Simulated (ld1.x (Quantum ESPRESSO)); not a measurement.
PBEsol TM dataset for gallium, fully relativistic all-electron reference.

gallium (Ga), norm-conserving Troullier–Martins (Kleinman–Bylander form), made with ld1.x (Quantum ESPRESSO) 7.5 (PBEsol, fully relativistic). Core [Ne], reference 3s2 3p6 3d10 4s2 4p1. Waves: 3p (bound): rc 0.75 bohr; 3d (bound): rc 1.20 bohr; 3s (bound): rc 0.75 bohr. Local part: the s channel. Core correction: Bessel-smoothed model core, default radius (core density twice the valence density).

Open shells are filled in proportion to 2j + 1 (rel_dist='average').

Occupied shells without a wave of their own: 4p, 4s. They enter only through the test configuration that unscreens the potential, and ld1.x also counts them in the model core charge.

All-electron outer shells of the reference configuration (PBEsol, scalar-relativistic, ld1.x):

```tsv
shell	level (eV)	outermost node (bohr)	outermost maximum (bohr)
2s	-1261.21	0.07	0.18
2p	-1098.23	–	0.15
3s	-147.78	0.27	0.56
3p	-98.68	0.24	0.56
3d	-19.16	–	0.53
4s	-8.96	0.81	1.90
4p	-2.57	0.87	2.53
```

(1) Tests: 3s2 3p6 3d10 4s2 4p0; 3s2 3p6 3d10 4s1 4p0; 3s2 3p6 3d10 4s0 4p0; 3s2 3p6 3d9 4s2 4p1; 3s2 3p6 3d10 4s2 4p0.5; 3s2 3p6 3d9 4s0 4p0; 3s2 3p6 3d9 4s2 4p2. Which has the largest error in its energy relative to the reference configuration, and how large is it?

## Answers

(1) 3s2 3p6 3d9 4s0 4p0, with -3157 meV (all-electron minus pseudo) on +121.78 eV.

A Bessel basis up to 400 Ry misses an occupied level by 0.20 Ry, so cutoffs and ghosts were not judged. ld1.x takes every shell without a wave as core, so the model core holds the 4p, 4s electrons as well and exchange and correlation see them twice. This cancels in the reference configuration, but the file is broken for other ones, and its errors say nothing about a proper core correction.

The calculation behind this needed 1.5 s of wall time on one thread (processor not recorded).
